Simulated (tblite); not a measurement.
Computed values, GFN2-xTB/tblite, gas phase, harmonic and unscaled. Against measured fundamentals such values can be off by several per cent, at times by over 20. Modes of hydrogen on silicon can be 10 to 20 % off. One conformer each. Thermal functions are those of the rigid rotor and harmonic oscillator, without mixing of conformers.

Task: Order these by their heat capacity Cp at 298.15 K, highest first (cal/(mol K)).
A. `N#CCC#N`
B. `O=C1OCCO1`
C. `C[SiH2][C@@H]1C=C[C@@H]1C#N`
D. `O=C1OCCOC1=O`
E. `[SiH3]CC1=CC=C[SiH2]1`
F. `C=C[SiH2]CC(=C)C#N`

Result: F (38.9), E (38.0), C (36.9), D (26.0), B (19.0), A (17.5).

```
                     SMILES  atoms  mass (u)  symmetry number  modes under 300 cm⁻¹  ZPE (kcal/mol)  S translation (cal/(mol K))  S rotation  S vibration      S    Cp
         C=C[SiH2]CC(=C)C#N     17    123.05                1                     8            78.6                         40.4        29.3         33.6  103.2  38.9
      [SiH3]CC1=CC=C[SiH2]1     17    126.03                1                     5            75.9                         40.4        28.9         24.6   93.9  38.0
C[SiH2][C@@H]1C=C[C@@H]1C#N     17    123.05                1                     7            79.6                         40.4        28.8         26.8   96.0  36.9
               O=C1OCCOC1=O     12    116.01                2                     2            50.9                         40.2        26.4         13.6   80.2  26.0
                  O=C1OCCO1     10     88.02                2                     2            45.2                         39.4        24.4          8.3   72.0  19.0
                    N#CCC#N      7     66.02                2                     1            27.3                         38.5        23.7          7.1   69.3  17.5
```

Entropies and Cp are for 298.15 K and 1 bar.

Time and hardware: 3 of the runs behind this (GFN2-xTB harmonic vibrations; inputs of 12 to 17 atoms) needed 0.26 to 0.52 s of wall time each, on one thread of various AMD EPYC and Arm Neoverse processors. The hosts were shared, so the times are rough.
